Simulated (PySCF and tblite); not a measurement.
Results of a calculation; reference values are marked as such.
5 regioisomers of C5H5BrOSi:

| isomer | SMILES |
| --- | --- |
| A | [O:1]=[CH:2][C:3]1=[CH:4][SiH2:5][C:6]([Br:7])=[CH:8]1 |
| B | [O:1]=[CH:2][C:3]1=[C:4]([Br:5])[SiH2:6][CH:7]=[CH:8]1 |
| C | [O:1]=[CH:2][Si@@H:3]1[CH:4]=[CH:5][C:6]([Br:7])=[CH:8]1 |
| D | [O:1]=[CH:2][C:3]1=[CH:4][Si@H:5]([Br:6])[CH:7]=[CH:8]1 |
| E | [O:1]=[CH:2][C:3]1=[CH:4][CH:5]=[CH:6][Si@@H:7]1[Br:8] |

Protocol: conformer search, at most 3 conformers an isomer, GFN2-xTB geometries, energies B3LYP/def2-SVP (IEF-PCM, acetonitrile) (D3(BJ) added where defined), weights at 298.15 K with GFN2-xTB thermal terms. Programs: PySCF with density fitting and tblite.

**Question.** Rank the isomers by free energy at 298.15 K.

**Answer.** 
```csv
isomer,ΔG (kcal/mol),"ΔE, lowest conformer",conformers,largest weight %,rms dipole (D)
E,0.0,0.0,2,98,5.53
D,2.4,2.4,2,98,2.70
A,33.1,35.4,2,98,4.55
B,34.3,36.5,2,99,3.92
C,42.1,43.7,1,100,1.58
```

ΔG is for one enantiomer.

The search found a single conformer for at least one isomer; other rotamers may be missing.

Time and hardware: the run behind this (13 atoms in its input) took 10 min on one thread of Intel Xeon Platinum 8259CL, with a peak memory of 1.1 GiB. The host was shared, so the time is rough.
